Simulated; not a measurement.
Reactions of C$_{2}$H$_{7}$InO, SMILES `CC[O][InH2]`.

Isolated molecules relaxed with PBE0-D4/def2-TZVP; ΔE leaves out vibrations. CBS: MP2 limit from def2 TZ/QZ plus the TZ coupled-cluster correction, frozen cores. This one scheme is used for every species, atoms too. Functionals use def2-TZVPP. No spin–orbit coupling; open shells (•) take unrestricted orbitals. Spin–orbit coupling would lower the free atoms: a little for C, O; strongly for In. Elements past krypton have def2 core potentials. For In, Se outer-core shells are correlated without core-valence functions, so the limit isn't a true one: a few kJ/mol of doubt a bond, and 10 to 20 or more in all where bonds break to atoms. Scalar relativity is left out up to krypton. One conformer a species, not always the lowest.

```csv
reaction,CCSD(T)/CBS(def2) (eV)
`CC[O][InH2]` → `[CH3][InH][CH2]O`,0.67
`CC[O][InH2]` + `C[SeH]` → `C[Se][InH2]` + `CCO`,?
`CC[O][InH2]` + `OB(F)O[SiH3]` → `COB(F)O[SiH3]` + `C[O][InH2]`,0.68
`CC[O][InH2]` + CH₃SH → `C[S][InH2]` + `CCO`,?
`CC[O][InH2]` + `CCC(Cl)Cl` → `Cl[CH](Cl)[InH2]` + `CCOCC`,1.07
`CC[O][InH2]` + NH₃ → `NC[O][InH2]` + CH₄,0.01
`CC[O][InH2]` → `C[O][InH][CH3]`,-0.20
`CC[O][InH2]` + `N[SiH2]C(O)F` → `N[SiH2][InH2]` + `CCOC(O)F`,?
`CC[O][InH2]` → 2 C• + 7 H• + In• + O•,38.29
`CC[O][InH2]` → `[InH3]` + `CC=O`,1.32
```

Problem. Fill in the missing values. (Best estimate.)

Solution. Computed: `CC[O][InH2]` + `C[SeH]` → `C[Se][InH2]` + `CCO`: -0.84 eV; `CC[O][InH2]` + CH₃SH → `C[S][InH2]` + `CCO`: -0.59 eV; `CC[O][InH2]` + `N[SiH2]C(O)F` → `N[SiH2][InH2]` + `CCOC(O)F`: +0.22 eV.

Largest T1 diagnostic: 0.017, for `C[O][InH2]`.

Wall-clock times of runs on species here (4 to 15 atoms): PBE0-D4/def2-TZVPP single point (22 runs), 0.25 to 14 s each on 2 to 4 threads, plus one NVIDIA H100 GPU for one of the runs; CCSD(T)/def2-TZVPP single point (22 runs), 0.55 s to 6.5 min each on 2 to 4 threads, plus one NVIDIA H100 GPU for 2 of the runs. They ran on various AMD EPYC, Arm Neoverse and Intel Xeon processors (where recorded). Some hosts and some GPUs were shared, so the times are rough. The program was a development build.
